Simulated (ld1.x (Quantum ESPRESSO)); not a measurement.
## polonium (Po): excitation energies, all-electron against TM

```json
{
  "Element": "polonium (Po)",
  "Generator": "ld1.x (Quantum ESPRESSO) 7.5",
  "Type": "norm-conserving Troullier–Martins (Kleinman–Bylander form)",
  "Functional": "PBE",
  "Relativity": "scalar-relativistic",
  "Frozen core": "[Xe] 4f14 5d10",
  "Valence charge": "6",
  "Reference configuration": "6s2 6p4",
  "Partial waves": "6p (bound): rc 2.00 bohr; 6d channel at -0.05 Ry: rc 2.00 bohr; 6s (bound): rc 1.80 bohr",
  "Local potential": "the s channel",
  "Core correction": "a·sin(br)/r model core inside 0.85 bohr"
}
```

Energies are relative to the spin-unpolarised reference configuration 6s2 6p4; without spin polarisation the order of configurations can differ from experiment.

```json
{"valence configuration": "6s2 6p3", "charge": "+1", "ΔE all-electron (eV)": "9.209", "error AE − PS (meV)": "-9.2"}
{"valence configuration": "6s2 6p2", "charge": "+2", "ΔE all-electron (eV)": "26.204", "error AE − PS (meV)": "-51"}
{"valence configuration": "6s2 6p1", "charge": "+3", "ΔE all-electron (eV)": "51.713", "error AE − PS (meV)": "-174"}
{"valence configuration": "6s0 6p6", "charge": "0", "ΔE all-electron (eV)": "23.232", "error AE − PS (meV)": "-103"}
{"valence configuration": "6s1 6p5", "charge": "0", "ΔE all-electron (eV)": "11.456", "error AE − PS (meV)": "-27"}
{"valence configuration": "6s1 6p4", "charge": "+1", "ΔE all-electron (eV)": "21.364", "error AE − PS (meV)": "-49"}
```

What are ΔE and the potential's error for 6s2 6p4.3?

ΔE = -1.385 eV all-electron; the error (AE − PS) is +0.5 meV.

Levels in the configuration 6s2 6p1:

| level | all-electron (eV) | pseudo (eV) |
| --- | --- | --- |
| 6s | -43.635 | -43.873 |
| 6p | -29.981 | -30.150 |

Note: ghost state, extra bound levels that the all-electron valence spectrum of the same l lacks: d at -49.4 eV. A true bound ghost makes a file unfit for plane-wave use.

Time and hardware: the run behind this took 1.3 s of wall time on one thread (processor not recorded).
